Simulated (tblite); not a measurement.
A geometry optimisation, step by step.

Species: C₂H₉NO₂Si₃.
Atom-mapped SMILES: `[OH:1][Si@:2]1([N:3]([SiH3:4])[SiH3:5])[CH:6]=[CH:7][O:8]1` (hydrogens: H9 on O1; H10, H11, H12 on Si4; H13, H14, H15 on Si5; H16 on C6; H17 on C7)

Computed with GFN2-xTB (tblite), gas phase: L-BFGS steps from a force-field or distance-geometry start until the largest atomic force falls under 0.01 eV/Å. 12 of its 218 geometries are shown.

Step 0: E = -685.0217 eV, largest atomic force 4.467 eV/Å
```
atom  x, y, z in Å  |  force x, y, z in eV/Å
O1     -0.084    1.724    1.174   -0.699   0.021   0.226
Si2    -0.600    0.519    0.189    0.781   1.497   1.393
N3      0.517   -0.691   -0.052   -0.235  -0.723  -0.627
Si4     1.844   -0.120   -0.910    2.376   0.668  -1.764
Si5     0.979   -1.442    1.375    0.632  -1.713   2.603
C6     -1.733    0.922   -1.128   -1.911   0.872  -2.538
C7     -2.711    0.323   -0.412    0.258   1.674  -3.272
O8     -2.070   -0.068    0.665   -1.230  -2.072   3.761
H9     -0.806    2.239    1.573    0.650  -0.249  -0.174
H10     2.633    0.847   -0.110   -0.186  -0.153  -0.198
H11     2.711   -1.272   -1.272   -0.317   0.230   0.208
H12     1.406    0.504   -2.167   -0.074  -0.035   0.226
H13     1.848   -2.594    1.058   -0.118   0.272  -0.117
H14    -0.193   -1.984    2.082    0.066   0.195  -0.157
H15     1.720   -0.512    2.266   -0.171  -0.194  -0.173
H16    -1.704    1.415   -2.077   -0.414  -0.043  -0.184
H17    -3.766    0.203   -0.683    0.593  -0.248   0.788
```

Step 20: E = -685.9164 eV, largest atomic force 0.149 eV/Å
```
atom  x, y, z in Å  |  force x, y, z in eV/Å
O1     -0.143    1.708    1.233    0.020   0.084   0.025
Si2    -0.642    0.562    0.200    0.123  -0.049   0.068
N3      0.667   -0.548    0.081    0.059   0.020   0.027
Si4     1.975   -0.075   -0.978   -0.071  -0.005   0.037
Si5     1.005   -1.512    1.506   -0.021   0.021  -0.103
C6     -1.797    0.956   -1.234   -0.081  -0.001  -0.065
C7     -2.738    0.358   -0.511    0.004  -0.077   0.033
O8     -2.162   -0.075    0.662    0.033  -0.009   0.097
H9     -0.758    2.307    1.649   -0.075   0.026   0.007
H10     2.834    0.920   -0.329    0.000  -0.001  -0.019
H11     2.721   -1.296   -1.270    0.013  -0.042   0.010
H12     1.372    0.489   -2.182   -0.017   0.002  -0.020
H13     1.833   -2.614    1.032    0.053  -0.072  -0.071
H14    -0.247   -1.996    2.062   -0.119  -0.002   0.004
H15     1.747   -0.729    2.495    0.014   0.049   0.052
H16    -1.885    1.394   -2.204    0.067   0.070  -0.086
H17    -3.788    0.162   -0.642   -0.004  -0.012   0.003
```

Step 39: E = -685.9479 eV, largest atomic force 0.050 eV/Å
```
atom  x, y, z in Å  |  force x, y, z in eV/Å
O1     -0.205    1.875    1.245    0.024  -0.003   0.003
Si2    -0.589    0.655    0.242   -0.037   0.000   0.034
N3      0.726   -0.445    0.139   -0.012   0.020   0.010
Si4     1.992   -0.073   -1.003   -0.005  -0.001   0.004
Si5     0.967   -1.534    1.487   -0.001  -0.003   0.001
C6     -1.758    0.942   -1.210    0.002  -0.019  -0.010
C7     -2.666    0.309   -0.473   -0.012   0.006  -0.011
O8     -2.077   -0.051    0.720    0.026   0.021   0.006
H9     -0.909    2.365    1.666    0.028  -0.001   0.000
H10     2.894    0.944   -0.452   -0.013  -0.013  -0.015
H11     2.696   -1.333   -1.243   -0.002   0.032  -0.002
H12     1.337    0.429   -2.211    0.031  -0.011   0.003
H13     1.776   -2.630    0.950   -0.013  -0.002  -0.007
H14    -0.338   -1.996    1.948    0.008  -0.002  -0.007
H15     1.696   -0.850    2.563   -0.018   0.003  -0.003
H16    -1.848    1.351   -2.195    0.003   0.006  -0.003
H17    -3.703    0.055   -0.603   -0.010  -0.034  -0.003
```

Step 59: E = -685.9529 eV, largest atomic force 0.031 eV/Å
```
atom  x, y, z in Å  |  force x, y, z in eV/Å
O1     -0.166    1.907    1.257    0.004   0.000  -0.005
Si2    -0.588    0.694    0.263   -0.014   0.009  -0.011
N3      0.718   -0.415    0.142   -0.011  -0.013  -0.012
Si4     1.984   -0.061   -1.003    0.016   0.014  -0.003
Si5     0.932   -1.538    1.467    0.012  -0.002   0.029
C6     -1.755    0.931   -1.200    0.006  -0.012   0.003
C7     -2.648    0.276   -0.464    0.001   0.009   0.007
O8     -2.065   -0.022    0.750    0.011   0.010  -0.002
H9     -0.845    2.416    1.697    0.001  -0.003  -0.009
H10     2.881    0.968   -0.470   -0.004   0.006   0.001
H11     2.699   -1.319   -1.216    0.000   0.008  -0.003
H12     1.349    0.413   -2.233   -0.005  -0.005   0.008
H13     1.740   -2.625    0.913   -0.006  -0.008   0.003
H14    -0.377   -2.007    1.907   -0.003  -0.005  -0.013
H15     1.643   -0.873    2.567   -0.003  -0.007   0.002
H16    -1.842    1.307   -2.199   -0.002   0.003  -0.001
H17    -3.667   -0.039   -0.607   -0.004  -0.002   0.006
```

Step 79: E = -685.9559 eV, largest atomic force 0.032 eV/Å
```
atom  x, y, z in Å  |  force x, y, z in eV/Å
O1     -0.110    1.947    1.187    0.006  -0.008   0.009
Si2    -0.567    0.700    0.252   -0.008   0.006  -0.014
N3      0.722   -0.430    0.141   -0.006   0.009  -0.007
Si4     1.988   -0.028   -0.989    0.015   0.011   0.012
Si5     0.896   -1.577    1.452    0.018   0.024   0.010
C6     -1.756    0.894   -1.200   -0.007   0.005   0.002
C7     -2.640    0.271   -0.426   -0.003   0.002   0.008
O8     -2.040    0.017    0.790   -0.006   0.002   0.005
H9     -0.769    2.457    1.653   -0.006   0.001  -0.015
H10     2.826    1.050   -0.455   -0.004   0.000   0.003
H11     2.765   -1.247   -1.193    0.000  -0.024   0.018
H12     1.341    0.410   -2.227    0.010  -0.007   0.004
H13     1.720   -2.659    0.915    0.003   0.003  -0.024
H14    -0.431   -2.048    1.834    0.008  -0.011  -0.008
H15     1.568   -0.933    2.589   -0.009  -0.010  -0.009
H16    -1.860    1.237   -2.209    0.003  -0.006  -0.007
H17    -3.660   -0.048   -0.543   -0.014   0.003   0.013
```

Step 99: E = -685.9805 eV, largest atomic force 0.126 eV/Å
```
atom  x, y, z in Å  |  force x, y, z in eV/Å
O1      0.066    2.189    0.739   -0.024  -0.064  -0.041
Si2    -0.503    0.763    0.200    0.009   0.054  -0.005
N3      0.776   -0.380    0.200   -0.032  -0.024   0.015
Si4     2.103    0.120   -0.817    0.041   0.004  -0.001
Si5     0.738   -1.792    1.234   -0.004   0.086   0.025
C6     -1.857    0.662   -1.118    0.020   0.004   0.124
C7     -2.655    0.317   -0.110    0.056  -0.028  -0.012
O8     -1.913    0.324    1.053   -0.007  -0.032  -0.029
H9     -0.545    2.799    1.151    0.015  -0.001  -0.014
H10     2.600    1.417   -0.360    0.009  -0.026  -0.008
H11     3.124   -0.919   -0.695   -0.039   0.026  -0.016
H12     1.582    0.235   -2.185    0.053  -0.011   0.039
H13     1.715   -2.709    0.647    0.011  -0.022   0.005
H14    -0.599   -2.385    1.208    0.005   0.033  -0.014
H15     1.127   -1.418    2.603   -0.036  -0.005  -0.070
H16    -2.073    0.736   -2.164   -0.035   0.016   0.007
H17    -3.693    0.054   -0.017   -0.042  -0.011  -0.004
```

Step 118: E = -686.0148 eV, largest atomic force 0.208 eV/Å
```
atom  x, y, z in Å  |  force x, y, z in eV/Å
O1      0.110    2.311    0.422    0.147  -0.130  -0.065
Si2    -0.465    0.821    0.148    0.062   0.010   0.033
N3      0.836   -0.291    0.182   -0.041   0.046  -0.032
Si4     2.282    0.186   -0.667    0.028   0.017   0.056
Si5     0.553   -1.820    0.978    0.042  -0.065  -0.050
C6     -1.980    0.538   -0.938   -0.066   0.057  -0.036
C7     -2.601    0.225    0.194   -0.049  -0.013   0.000
O8     -1.711    0.372    1.230    0.006  -0.004   0.107
H9     -0.488    3.003    0.682   -0.141   0.139   0.065
H10     2.586    1.558   -0.284    0.059   0.010   0.001
H11     3.322   -0.755   -0.259    0.005   0.013   0.008
H12     2.030    0.102   -2.106   -0.024   0.001  -0.072
H13     1.621   -2.692    0.497    0.055  -0.041   0.005
H14    -0.738   -2.358    0.564   -0.089  -0.029  -0.035
H15     0.617   -1.637    2.422   -0.006   0.028   0.107
H16    -2.382    0.541   -1.927    0.020  -0.027  -0.179
H17    -3.601   -0.092    0.432   -0.009  -0.013   0.087
```

Step 138: E = -686.0255 eV, largest atomic force 0.039 eV/Å
```
atom  x, y, z in Å  |  force x, y, z in eV/Å
O1      0.114    2.325    0.292   -0.013   0.035   0.010
Si2    -0.469    0.823    0.124    0.024  -0.022  -0.003
N3      0.836   -0.287    0.155    0.009  -0.010   0.015
Si4     2.325    0.212   -0.611   -0.030  -0.013   0.012
Si5     0.524   -1.847    0.889    0.011   0.030   0.020
C6     -2.031    0.495   -0.889   -0.025   0.003   0.001
C7     -2.606    0.242    0.283    0.000   0.002  -0.001
O8     -1.672    0.438    1.276   -0.004  -0.002  -0.018
H9     -0.488    3.023    0.547    0.026  -0.019  -0.001
H10     2.630    1.589   -0.242   -0.006  -0.007   0.014
H11     3.353   -0.705   -0.121   -0.005  -0.006  -0.021
H12     2.135    0.102   -2.062    0.012   0.005  -0.007
H13     1.644   -2.698    0.491    0.001   0.007  -0.014
H14    -0.736   -2.386    0.372    0.014   0.013  -0.015
H15     0.476   -1.691    2.343   -0.016   0.001   0.008
H16    -2.449    0.436   -1.872   -0.004  -0.018  -0.011
H17    -3.592   -0.057    0.594    0.006   0.002   0.011
```

Step 158: E = -686.0303 eV, largest atomic force 0.044 eV/Å
```
atom  x, y, z in Å  |  force x, y, z in eV/Å
O1      0.113    2.331    0.189    0.012   0.009  -0.002
Si2    -0.467    0.820    0.095   -0.005  -0.005  -0.035
N3      0.844   -0.282    0.151   -0.016   0.005   0.009
Si4     2.339    0.225   -0.598   -0.002  -0.028   0.021
Si5     0.510   -1.843    0.866    0.007  -0.016  -0.012
C6     -2.048    0.429   -0.870    0.008   0.000  -0.001
C7     -2.606    0.261    0.325   -0.002  -0.007   0.002
O8     -1.655    0.520    1.286   -0.011  -0.030   0.030
H9     -0.454    3.007    0.553   -0.002   0.026  -0.012
H10     2.674    1.566   -0.134    0.011   0.000   0.000
H11     3.347   -0.749   -0.181   -0.013   0.005   0.001
H12     2.153    0.202   -2.051   -0.016   0.025  -0.009
H13     1.681   -2.665    0.564   -0.008   0.005   0.006
H14    -0.691   -2.400    0.236    0.007  -0.008   0.003
H15     0.322   -1.693    2.308    0.000   0.006   0.005
H16    -2.480    0.295   -1.841    0.002   0.005  -0.004
H17    -3.588   -0.011    0.672    0.029   0.008  -0.002
```

Step 178: E = -686.0413 eV, largest atomic force 0.069 eV/Å
```
atom  x, y, z in Å  |  force x, y, z in eV/Å
O1      0.140    2.301    0.151   -0.025  -0.040  -0.001
Si2    -0.476    0.803    0.068   -0.024   0.018  -0.017
N3      0.832   -0.301    0.128   -0.013  -0.020   0.000
Si4     2.324    0.221   -0.612    0.031   0.035  -0.031
Si5     0.524   -1.823    0.929    0.011  -0.029   0.044
C6     -2.067    0.426   -0.890    0.000  -0.016   0.067
C7     -2.617    0.248    0.309    0.021   0.007  -0.004
O8     -1.658    0.495    1.266    0.010   0.027  -0.040
H9     -0.418    3.012    0.459   -0.008   0.014  -0.014
H10     2.848    1.389    0.095   -0.009  -0.026  -0.012
H11     3.239   -0.915   -0.504   -0.024   0.020  -0.005
H12     2.030    0.547   -2.011    0.009   0.006   0.040
H13     1.752   -2.603    0.795    0.028   0.003  -0.025
H14    -0.585   -2.489    0.239   -0.028   0.004   0.021
H15     0.231   -1.579    2.340   -0.028  -0.021  -0.011
H16    -2.508    0.298   -1.858    0.018   0.015   0.010
H17    -3.598   -0.021    0.664    0.030   0.001  -0.022
```

Step 197: E = -686.0493 eV, largest atomic force 0.065 eV/Å
```
atom  x, y, z in Å  |  force x, y, z in eV/Å
O1      0.159    2.262   -0.098   -0.005  -0.014   0.014
Si2    -0.484    0.778    0.014    0.010   0.004   0.023
N3      0.824   -0.322    0.119    0.015   0.006  -0.010
Si4     2.343    0.260   -0.521    0.015   0.005   0.027
Si5     0.518   -1.865    0.880    0.000   0.010   0.021
C6     -2.122    0.343   -0.828    0.007  -0.005   0.026
C7     -2.619    0.307    0.406   -0.016   0.010  -0.036
O8     -1.613    0.630    1.289   -0.045  -0.010  -0.046
H9     -0.384    3.018    0.114    0.003   0.004  -0.011
H10     2.902    1.290    0.355   -0.015  -0.009   0.003
H11     3.220   -0.908   -0.575   -0.011  -0.007  -0.001
H12     2.081    0.795   -1.853   -0.005   0.005  -0.023
H13     1.805   -2.556    0.884    0.014  -0.007  -0.011
H14    -0.471   -2.591    0.076   -0.019   0.009  -0.007
H15     0.032   -1.672    2.246    0.006   0.004  -0.018
H16    -2.607    0.140   -1.762    0.009  -0.012   0.035
H17    -3.591    0.102    0.823    0.038   0.008   0.014
```

Step 217: E = -686.0520 eV, largest atomic force 0.010 eV/Å
```
atom  x, y, z in Å  |  force x, y, z in eV/Å
O1      0.170    2.250   -0.184   -0.003   0.009  -0.003
Si2    -0.482    0.780    0.016    0.000   0.001  -0.002
N3      0.830   -0.312    0.130    0.001   0.001  -0.003
Si4     2.361    0.288   -0.463   -0.004  -0.004   0.006
Si5     0.496   -1.885    0.812   -0.001   0.004  -0.004
C6     -2.130    0.291   -0.775   -0.001  -0.003   0.001
C7     -2.610    0.329    0.463    0.000  -0.001   0.002
O8     -1.592    0.710    1.310   -0.001   0.000   0.000
H9     -0.373    3.024   -0.048    0.001  -0.006   0.001
H10     2.860    1.339    0.421    0.001  -0.001   0.001
H11     3.254   -0.869   -0.463    0.001  -0.001  -0.002
H12     2.143    0.794   -1.817    0.005   0.002   0.002
H13     1.775   -2.591    0.809    0.000  -0.001  -0.002
H14    -0.489   -2.558   -0.042   -0.005  -0.002   0.001
H15    -0.023   -1.743    2.172    0.006   0.001   0.007
H16    -2.626    0.020   -1.685   -0.003  -0.001  -0.004
H17    -3.571    0.145    0.912    0.002   0.000   0.001
```

**Question.** Summarise the path.

**Answer.** The energy falls by 99.41 kJ/mol from step 0 to step 217; nine tenths of that is first reached at step 43. It rises by more than 0.2 meV at steps 100, 101 and 168. The largest force goes from 4.467 to 0.010 eV/Å. Among the bonds Si2–C6 changes most, from 1.783 to 1.892 Å; the atoms move by 1.274 Å rms after alignment.

**Question.** Follow the three bonds and two angles with the largest change from start to end.

**Answer.** 
```
step  E above end (kJ/mol)  largest force (eV/Å)  Si2–C6 (Å)  N3–Si5 (Å)  N3–Si4 (Å)  Si4–N3–Si5 (°)  O8–C7–H17 (°)
   0                 99.41                 4.467       1.783       1.678       1.681           111.6          129.8
   9                 20.48                 0.324       1.874       1.750       1.745           118.0          115.2
  19                 13.43                 0.160       1.885       1.755       1.749           119.2          116.9
  28                 11.43                 0.143       1.883       1.754       1.748           121.2          117.2
  38                 10.08                 0.042       1.884       1.751       1.745           122.4          117.1
  47                  9.81                 0.048       1.885       1.751       1.745           122.3          116.8
  57                  9.58                 0.031       1.886       1.750       1.744           122.5          117.0
  66                  9.51                 0.018       1.887       1.750       1.743           122.8          116.8
  75                  9.35                 0.071       1.886       1.750       1.744           123.6          117.1
  85                  8.87                 0.064       1.885       1.749       1.744           125.4          116.4
  94                  7.88                 0.150       1.886       1.750       1.743           125.5          117.6
 104                  6.56                 0.051       1.890       1.748       1.746           125.3          116.8
 113                  5.01                 0.110       1.892       1.750       1.745           125.3          116.6
 123                  2.96                 0.064       1.892       1.751       1.747           126.1          116.8
 132                  2.70                 0.037       1.893       1.751       1.746           125.9          116.7
 142                  2.44                 0.046       1.892       1.750       1.746           126.7          116.9
 151                  2.21                 0.045       1.892       1.749       1.745           126.7          116.7
 160                  2.03                 0.054       1.894       1.749       1.746           127.1          116.7
 170                  1.50                 0.046       1.892       1.748       1.744           127.6          117.2
 179                  0.98                 0.075       1.895       1.748       1.745           127.3          116.7
 189                  0.55                 0.028       1.893       1.749       1.747           127.3          116.8
 198                  0.22                 0.036       1.892       1.747       1.749           127.1          117.0
 208                  0.08                 0.046       1.893       1.747       1.749           127.2          116.8
 217                  0.00                 0.010       1.892       1.747       1.748           127.5          116.8
```

What follows is the cost of the whole relaxation. On an Arm Neoverse N1 with one thread, on a shared host, this took 3.5 s wall.
